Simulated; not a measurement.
Neutral lead, configuration [Hg] 6p2. All-electron calculation, scalar-relativistic Kohn-Sham, PBE, spin-polarised, spherical densities, point nucleus; open shells are filled with parallel spins first (spin-orbit coupling, left out, can overturn this in heavy ions). Program: a radial shooting solver on a logarithmic mesh with Libxc functionals.

Unscreened Slater integrals over Kohn-Sham orbitals (eV). They are taken over the spin-up orbitals.

integral     value
F0(6p,6p)   7.4112
F2(6p,6p)   3.8978
F0(6p,6s)   8.5382
G1(6p,6s)   4.9034
F0(6p,5d)   9.3953
F2(6p,5d)   2.6084
G1(6p,5d)   1.0346
G3(6p,5d)  0.83558
F0(6p,5p)   9.6119
F2(6p,5p)   1.8507
G0(6p,5p)  0.28484
G2(6p,5p)  0.38062
F0(6s,6s)   10.564
F0(6s,5d)   12.642
G2(6s,5d)   2.6530
F0(6s,5p)   13.184
G1(6s,5p)  0.92823
F0(5d,5d)   18.799
F2(5d,5d)   9.7532
F4(5d,5d)   6.4845
F0(5d,5p)   21.229
F2(5d,5p)   10.625
G1(5d,5p)   12.897
G3(5d,5p)   8.0131
F0(5p,5p)   25.035
F2(5p,5p)   13.501

Derived for the open shells (J is the average intra-shell exchange parameter used in DFT+U). 6p: J = F2/5 = 0.7796 eV.

Cost: the run behind this took 0.34 s (wall time) on one thread (processor not recorded).
